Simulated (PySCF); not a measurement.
**Radon: a sound run and one with changed settings**

Sound run: Rn [Rn], Rn⁺ [Xe] 4f14 5d10 6s2 6p5. All numbers are calculated (PySCF 2.14, scalar relativity through the core potential, in def2-TZVP with the def2 core potential (60 electrons)). The sound run starts from symmetry-adapted Hartree-Fock orbitals and uses a fine grid where one is needed.

A second run was set up differently.

| species | method | sound run (hartree) | changed run (hartree) | converged |
| --- | --- | --- | --- | --- |
| Rn | UHF | -287.54298 | -287.54298 | yes |
| Rn | PBE | -288.71180 | -288.71581 | yes |
| Rn | TPSS | -288.60575 | -288.62234 | yes |
| Rn⁺ | UHF | -287.14746 | -287.14746 | yes |
| Rn⁺ | PBE | -288.28492 | -288.28884 | yes |
| Rn⁺ | TPSS | -288.17809 | -288.19410 | yes |

Ionisation energy of Rn:

```json
{"method": "UHF", "sound run (eV)": "10.763", "changed run (eV)": "10.763"}
{"method": "PBE", "sound run (eV)": "11.616", "changed run (eV)": "11.618"}
{"method": "TPSS", "sound run (eV)": "11.637", "changed run (eV)": "11.653"}
```

Task: What was changed?
A. basis contracted for another Hamiltonian
B. too few SCF iterations
C. radial grid too coarse
D. a valence shell is frozen

Result: C. It used radial step 0.3 in ln r (0.13 in the sound run). A coarse radial grid mis-integrates the density and the exchange-correlation energy, with errors of either sign; Hartree-Fock needs no grid.

Time and hardware: 16 of the runs behind this (PySCF) needed 0.02 to 0.98 s of wall time each (median 0.21 s), on one thread of AMD EPYC 9R45. The hosts were shared with other jobs. Work shared with other runs, such as the integrals, isn't counted.
